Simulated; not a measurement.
Species: the neptunium ion Np72+. Configuration: [Ar] 3d2 4d1 (not the ground configuration).

Method: scalar-relativistic Kohn-Sham, r2SCAN, spin-polarised, spherical densities, finite nucleus; open shells are filled with parallel spins first (spin-orbit coupling, left out, can overturn this in heavy ions); meta-GGA in the generalised Kohn-Sham scheme; Fermi nuclear charge, rms radius 5.7436 fm; computed with a radial shooting solver on a logarithmic mesh with Libxc functionals.

Energy parts (hartree):
part                       energy
total                 -22686.4658
kinetic                27706.8382
electron-nucleus      -52503.9702
Hartree                 2369.0909
exchange-correlation    -258.4247

Orbitals (lengths in bohr, moments of r in powers of bohr; <r^-3> diverges for s and p1/2):
\begin{tabular}{lrrr}
orbital & occ. & eigenvalue (hartree) & <r^-3> \\ \hline
1s up & 1 & -4597.214 & - \\
1s down & 1 & -4597.213 & - \\
2s up & 1 & -1036.522 & - \\
2s down & 1 & -1035.703 & - \\
2p up & 3 & -895.4693 & 50440 \\
2p down & 3 & -894.7702 & 50530 \\
3s up & 1 & -398.7467 & - \\
3s down & 1 & -397.8582 & - \\
3p up & 3 & -358.3595 & 13980 \\
3p down & 3 & -357.4601 & 13920 \\
3d up & 2 & -329.0428 & 1576 \\
3d down & 0 & -327.8258 & 1573 \\
4d up & 1 & -177.8748 & 620.9 \\
4d down & 0 & -176.2392 & 627.9 \\
\end{tabular}

The highest occupied level is 4d up at -4840.2 eV. The configuration is held as typed, so some empty levels lie below it. Spin moment in Bohr magnetons: 3. Summed over all electrons, <r^2> = 0.3268 bohr^2, which gives a Langevin (diamagnetic) susceptibility term of -0.259 x 10^-6 cm^3/mol. The density falls to 0.001 e/bohr^3 at r = 0.66 bohr.

Timing: the run behind this needed 0.16 s on one thread (processor not recorded).
